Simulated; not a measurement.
Ionisation ladder of copper, from Cu XXII to Cu XXIX. Each ion is in the ground configuration listed by NIST, and IE = E(next ion) - E(this ion), with E = 0 for the bare nucleus. All-electron calculation, non-relativistic Kohn-Sham, r2SCAN, spin-polarised, spherical densities, point nucleus; open shells are filled with parallel spins first; meta-GGA in the generalised Kohn-Sham scheme. Program: a radial shooting solver on a logarithmic mesh with Libxc functionals.

species,configuration,E (hartree),"IE, Delta-SCF (eV)",-e(HOMO) (eV),HOMO,<r> HOMO (bohr),"IE, NIST (eV)",kind,error (eV)
Cu XXII,[He] 2s2 2p4,-1315.37719,1900.2,1849.9,2p down,0.198,1918,semi-emp.,-17.8
Cu XXIII,[He] 2s2 2p3,-1245.54585,2056.9,2000.7,2p up,0.193,2044,semi-emp.,+12.9
Cu XXIV,[He] 2s2 2p2,-1169.95645,2169.1,2113.1,2p up,0.190,2179,semi-emp.,-10.3
Cu XXV,[He] 2s2 2p1,-1090.24288,2279.0,2224.8,2p up,0.188,2307,semi-emp.,-28.3
Cu XXVI,[He] 2s2,-1006.49132,2440.1,2403.1,2s,0.218,2479,semi-emp.,-39.0
Cu XXVII,[He] 2s1,-916.81916,2552.0,2514.7,2s up,0.216,2587.0,theory,-35.0
Cu XXVIII,[He],-823.03560,10953.5,10793.4,1s,0.0524,11062.4,theory,-108.9
Cu XXIX,1s1,-420.50012,11442.4,11279.2,1s up,0.0517,11567.6,theory,-125.2

Reference values: NIST Atomic Spectra Database (exp. = measured, semi-emp. = semi-empirical, theory = theoretical value adopted there). Errors are taken from the NIST values before rounding. The ionisation energy per charge of the ion left behind rises most, in proportion, at Cu XXVIII ([He]), from 94.518 to 391.20 eV. Against the entries that are not theoretical the mean signed error is -0.7 % and the largest -1.6 %. Relativity is left out here; it binds the outer s electron of Cu28+ more strongly by about 130 eV or 1.2 % (one-electron estimate). Open shells are spherical and high-spin; term and fine-structure splittings are not resolved.

Timing: 8 timed runs behind this took 0.02 to 3.2 s of wall time each (median 0.05 s), on one thread (processor not recorded).
